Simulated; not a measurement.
Values are calculated unless marked as measured or tabulated.
Si2+, configuration [Ne] 3s1 3p1 (not the ground configuration).

Level of theory: scalar-relativistic Kohn-Sham, B86b exchange with PBE correlation, spin-polarised, spherical densities, point nucleus; open shells are filled with parallel spins first (a radial shooting solver on a logarithmic mesh with Libxc functionals).

Energy parts (eV):
total: -7860.098
kinetic: 7881.039
electron-nucleus: -18503.047
Hartree: 3314.079
exchange-correlation: -552.169

Orbitals (lengths in bohr, moments of r in powers of bohr):
orbital  occ.  eigenvalue (eV)    <r^2>
1s up       1        -1809.972  0.01667
1s down     1        -1809.692  0.01667
2s up       1        -162.2869   0.3845
2s down     1        -161.8586   0.3832
2p up       3        -118.3863   0.3630
2p down     3        -117.9141   0.3606
3s up       1         -30.4056    4.239
3p up       1         -22.2008    5.484
3d up       0         -11.9704    9.483
4s up       0         -10.3673    22.72

The highest occupied level is 3p up at -22.201 eV. The density falls to 0.001 e/bohr^3 at r = 3.55 bohr.

The calculation behind this needed 0.11 s on one thread (processor not recorded).
